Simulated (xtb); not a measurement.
H$_{4}$P$_{2}$, triplet, from a rough starting geometry (a higher spin typed on purpose: for a closed-shell molecule this is an excited state).

Here is a job for xtb.
```
$ xtb mol.xyz --gfn 2 --uhf 2 --opt vtight --json

# file mol.xyz
6

P     -1.05288794    -0.34689865     0.53594793
P      1.07674416     0.19108510     0.57295915
H     -1.51036173     1.03406208     0.40508441
H     -1.19855947    -0.61600780    -0.88163002
H      1.46628245    -1.03874692     0.17639273
H      1.17885055     0.72339314    -0.71041624
```

**Question.** What dipole moment does GFN2-xTB in xtb 6.7.1 give?

**Answer.** 1.11 D

**Question.** What total energy at the end of the optimisation does GFN2-xTB give?

**Answer.** -6.9614 Eh
